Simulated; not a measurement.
Consider the redistribution: `[SiH3][CH2][ZnH]` + `BC(C)C` → `BC(C)[SiH3]` + `C[CH2][ZnH]`.

Gas-phase electronic energies from the program, PBE0-D4/def2-TZVP geometries. CCSD(T)/CBS adds triple-zeta CCSD(T) − MP2 to the extrapolated MP2 energy (def2 sets, frozen cores). Scalar relativity is left out up to krypton.

| species | CCSD(T)/CBS(def2) energy (Eh) |
| --- | --- |
| `[SiH3][CH2][ZnH]` | -2109.10255 |
| `BC(C)C` | -144.34943 |
| `BC(C)[SiH3]` | -395.37408 |
| `C[CH2][ZnH]` | -1858.07157 |

Question: Work out ΔE.

Answer: ΔE = (-395.37408) + (-1858.07157) − (-2109.10255) − (-144.34943) = 0.00633 Eh = +16.6 kJ/mol.

Question: What do rigid-rotor, harmonic-oscillator terms from PBE0-D4/def2-TZVP frequencies (298.15 K, 1 bar) make of the CCSD(T)/CBS value? (Estimate.)

Answer: The calculation gave: ΔZPE = +2.4 kJ/mol, ΔH = +19.5 kJ/mol, ΔS = 8 J/(mol·K), ΔG = +17.2 kJ/mol. Modes under 50 cm⁻¹ make the entropy rough.

Largest T1 diagnostic among the species: 0.014.

From PBE to PBE0 (25 % exact exchange), in def2-TZVPP and without D4, ΔE moves by +4.6 kJ/mol. Leaving LDA and LC-ωPBE aside and taking each functional with its dispersion term where it has one, the values, not all of them listed here, spread over 10.5 kJ/mol, from revPBE-D4 to BHLYP-D4. In def2-TZVPP, CCSD(T) changes the Hartree–Fock value by −10.7 kJ/mol (the triples alone add −1.8 kJ/mol) and MP2 by −11.0 kJ/mol.

Wall-clock times of runs on species here (9 to 13 atoms): revPBE-D4/def2-TZVPP single point (4 runs), 1.1 to 3.7 s each; CCSD(T)/def2-TZVPP single point (2 runs), 55 s to 6.8 min each. They ran on 2 to 4 threads of various Arm Neoverse and Intel Xeon processors (where recorded). Some hosts were shared with other jobs. The program was a development build.
